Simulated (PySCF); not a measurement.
# Finite-field polarisability of N⁺ (nitrogen, charge +1)

[He] 2s2 2p2, high-spin 3P determinant. Computed with PySCF 2.14 in dyall-acv3z (15s9p4d2f, 76 functions), with the spin-free X2C one-electron Hamiltonian (Gaussian nucleus). Frozen: 1s2. Energy changes in a uniform field (μhartree):

| axis | F (au) | HF | MP2 | CCSD | CCSD(T) |
| --- | --- | --- | --- | --- | --- |
| x | 0.0071 | -100.467 | -90.426 | -91.808 | -91.931 |
| x | 0.0142 | -401.858 | -361.813 | -367.281 | -367.769 |
| y | 0.0072 | -100.719 | -96.299 | -95.213 | -95.263 |
| y | 0.0144 | -402.919 | -385.270 | -380.931 | -381.134 |

By symmetry the remaining axis equals y.

Problem. Derive α along x at CCSD(T) from the two fields.

Solution. With ΔE = −αF²/2 − γF⁴/24, α = −(16 ΔE(F) − ΔE(2F))/(6F²) = 3.647 bohr³.

Problem. And the mean polarisability at each level?

Solution. The components xx, yy, zz at CCSD(T) are 3.647, 3.675, 3.675, the third axis being equal by symmetry to one of the two computed. Means: HF 3.919, MP2 3.672, CCSD 3.663, CCSD(T) 3.666 bohr³.
